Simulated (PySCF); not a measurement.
Isomers of C5H4F2.

All values: PBE0/def2-SVPD (PySCF) at GFN2-xTB geometries, gas phase, one conformer each. Core orbitals are frozen in the response; Δα² is half the sum of the squared differences of the principal polarisabilities.

**Question.** Rank by polarisability anisotropy Δα, lowest first.
A. `C#C[C@@]1(F)C[C@H]1F`
B. `[CH:1]#[C:2]/[C:3](=[CH:4]\[F:5])[CH2:6][F:7]` with C2–C3–C6–F7 180°
C. `[F:1]/[CH:2]=[C:3](\[F:4])[C:5]1=[CH:6][CH2:7]1` with C2–C3–C5–C6 180°
D. `[CH:1]#[C:2]/[C:3]([F:4])=[CH:5]\[CH2:6][F:7]` with C3–C5–C6–F7 -132°

**Answer.** A (3.98 Å³), B (5.61 Å³), D (6.23 Å³), C (6.76 Å³).

**Question.** Rank by dipole moment, lowest first.
A. `FC1=CCC=C1F`
B. `[F:1]/[CH:2]=[C:3](\[F:4])[C:5]1=[CH:6][CH2:7]1` with C2–C3–C5–C6 180°
C. `[CH:1]#[C:2]/[C:3](=[CH:4]\[F:5])[CH2:6][F:7]` with C2–C3–C6–F7 180°

**Answer.** C (1.45 D), B (2.22 D), A (2.96 D).

All values together:

| SMILES | μ (D) | HOMO (eV) | LUMO (eV) | α (Å³) | Δα (Å³) |
| --- | --- | --- | --- | --- | --- |
| C#C/C(=C\F)CF | 1.45 | -7.28 | -1.01 | 9.12 | 5.61 |
| F/C=C(\F)C1=CC1 | 2.22 | -6.89 | -1.38 | 9.38 | 6.76 |
| C#CC(=C)C(F)F | 2.09 | -7.68 | -1.51 | 9.09 | 5.58 |
| C#C[C@@]1(F)C[C@H]1F | 1.30 | -7.79 | -0.17 | 8.44 | 3.98 |
| C#C/C(F)=C\CF | 2.08 | -7.57 | -1.44 | 9.25 | 6.23 |
| FC1=CCC=C1F | 2.96 | -6.81 | -0.87 | 8.30 | 3.84 |

Conformers: `[CH:1]#[C:2]/[C:3](=[CH:4]\[F:5])[CH2:6][F:7]` with C2–C3–C6–F7 180°; `[F:1]/[CH:2]=[C:3](\[F:4])[C:5]1=[CH:6][CH2:7]1` with C2–C3–C5–C6 180°; `[CH:1]#[C:2][C:3](=[CH2:4])[CH:5]([F:6])[F:7]` with C2–C3–C5–F6 -168°; `[CH:1]#[C:2]/[C:3]([F:4])=[CH:5]\[CH2:6][F:7]` with C3–C5–C6–F7 -132°.

Run times: 6 timed runs behind this (TDDFT PBE0/def2-SVPD; inputs of 11 atoms) took 39 to 47 s of wall time each (median 40 s), on one thread of Arm Neoverse N1. The hosts were shared, so the times are rough.
